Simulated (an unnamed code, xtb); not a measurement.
## Isomers of C2H4ClFSi in order of energy

7 gas-phase structures of C2H4ClFSi, found in a search over its isomers (lower ones may exist). Each was relaxed with GFN2-xTB; where two conformers were screened, the lower at r2SCAN-D4/def2-SVP is listed:

A. `C=C(Cl)[SiH2]F`, a singlet
B. `C/C=[Si](\F)Cl`, a singlet
C. `F[Si]1(Cl)CC1`, a singlet
D. `F[SiH2]/C=C/Cl`, a singlet
E. `C/C=[Si](/F)Cl`, a singlet
F. `C=C[Si@H](F)Cl`, a singlet
G. `F[SiH2]/C=C\Cl`, a singlet

Q: Make a reasoned guess at their ranking by r2SCAN-D4/def2-SVP single-point energy.

A: Calculated order at r2SCAN-D4/def2-SVP: F (0.0), C (13.1), B (27.5), E (27.8), G (36.4), D (36.4), A (37.1) kcal/mol. Less than 1 kcal/mol parts B and E; G and D; D and A, so the order within those pairs means little.

Energies above the lowest of each column, in kcal/mol; the last columns are at PBE0-D3(BJ)/def2-SVP geometries and were run for some of them only (a dash: not run or not comparable):

```json
{"structure": "F", "GFN2-xTB": "0.0", "HF/STO-3G": "0.0", "r2SCAN-D4/def2-SVP": "0.0", "PBE0-D3(BJ)/def2-SVP": "0.0", "CCSD(T)/def2-SVP + ΔMP2/def2-TZVPP": "0.0"}
{"structure": "C", "GFN2-xTB": "20.2", "HF/STO-3G": "12.2", "r2SCAN-D4/def2-SVP": "13.1", "PBE0-D3(BJ)/def2-SVP": "11.4", "CCSD(T)/def2-SVP + ΔMP2/def2-TZVPP": "15.4"}
{"structure": "B", "GFN2-xTB": "19.0", "HF/STO-3G": "45.6", "r2SCAN-D4/def2-SVP": "27.5", "PBE0-D3(BJ)/def2-SVP": "–", "CCSD(T)/def2-SVP + ΔMP2/def2-TZVPP": "–"}
{"structure": "E", "GFN2-xTB": "18.8", "HF/STO-3G": "45.8", "r2SCAN-D4/def2-SVP": "27.8", "PBE0-D3(BJ)/def2-SVP": "–", "CCSD(T)/def2-SVP + ΔMP2/def2-TZVPP": "–"}
{"structure": "G", "GFN2-xTB": "18.8", "HF/STO-3G": "37.1", "r2SCAN-D4/def2-SVP": "36.4", "PBE0-D3(BJ)/def2-SVP": "–", "CCSD(T)/def2-SVP + ΔMP2/def2-TZVPP": "–"}
{"structure": "D", "GFN2-xTB": "18.8", "HF/STO-3G": "36.4", "r2SCAN-D4/def2-SVP": "36.4", "PBE0-D3(BJ)/def2-SVP": "–", "CCSD(T)/def2-SVP + ΔMP2/def2-TZVPP": "–"}
{"structure": "A", "GFN2-xTB": "20.0", "HF/STO-3G": "36.3", "r2SCAN-D4/def2-SVP": "37.1", "PBE0-D3(BJ)/def2-SVP": "–", "CCSD(T)/def2-SVP + ΔMP2/def2-TZVPP": "–"}
```

Every level run on F puts it lowest or level with the lowest. Flexible structures stand in one conformer each, not always the lowest. Frequencies (PBE0-D3(BJ)/def2-SVP) were run for C, F alone. ΔMP2 is the change of the MP2 energy from the smaller to the larger basis.

Over these structures GFN2-xTB departs from r2SCAN-D4/def2-SVP by 7.3 kcal/mol on average once a common shift is removed. The r2SCAN-D4/def2-SVP energy: about 1.4 s on a shared host (unnamed code).

Hardware for the timed runs behind this: 2 threads of Arm Neoverse V2. The machines were shared, and the unnamed code was a development build.
